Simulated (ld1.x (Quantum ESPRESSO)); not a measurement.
# Building the PAW potential for oxygen (PBEsol, scalar-relativistic).

ld1.x (Quantum ESPRESSO) 7.5 input, shortened:

```
&input
   title='O', zed=8., rel=1, dft='PBESOL', iswitch=3,
   config='[He] 2s2 2p3.75 3d-2'
 /
 &inputp
   pseudotype=3, lpaw=.true., tm=.true., lloc=-1, rcloc=1.60,
   nlcc=.true., new_core_ps=.true.,
   which_augfun='PSQ', rmatch_augfun_nc=.true.
 /
6
2S  1  0   2.00   0.00  0.75  0.95  0.0
2S  1  0   0.00   1.75  0.75  0.95  0.0
2P  2  1   3.75   0.00  1.70  2.25  0.0
2P  2  1   0.00  -0.40  1.70  2.25  0.0
3D  3  2  -2.00   0.05  1.70  2.35  0.0
3D  3  2  -2.00   2.45  1.70  2.35  0.0
 &test
   configts(1)='2s2 2p3.75'
 /
```

All-electron outer shells of the reference configuration (PBEsol, scalar-relativistic, ld1.x):

```
shell  level (eV)  outermost node (bohr)  outermost maximum (bohr)
   1s     -516.95                      –                      0.13
   2s      -27.40                   0.28                      0.87
   2p      -12.47                      –                      0.82
```

Q: Does the generator finish with these settings?

A: Yes, a potential is produced and its reference levels are reproduced.

Q: Estimate the cutoffs (Ry, on a coarse ladder) from which the occupation-weighted sum of valence levels, in a spherical-Bessel basis at the reference potential, stays within 10 and 1 mRy of its value at 400 Ry.

A: 18 Ry and 25 Ry.

Q: What does a ghost test show?

A: No extra level below or beside the all-electron valence levels (s, p, d, f tested).

Q: Is the overlap operator S = 1 + Σ q|β⟩⟨β| positive definite (Bessel basis up to 400 Ry)?

A: Yes: its lowest eigenvalue is 0.40 (p channel).

Q: Which valence shell sets the plane-wave cutoff?

A: 2s: its level needs 21 Ry to come within 1 mRy, against 15 Ry for 2p.

Q: Tests: 2s2 2p4; 2s2 2p3; 2s2 2p2; 2s0 2p6; 2s2 2p3.5; 2s1 2p5; 2s2 2p0. Which has the largest error in its energy relative to the reference configuration, and how large is it?

A: 2s2 2p2, with -118 meV (all-electron minus pseudo) on +47.16 eV.

Cost: the run behind this took 1 s on one thread (processor not recorded).
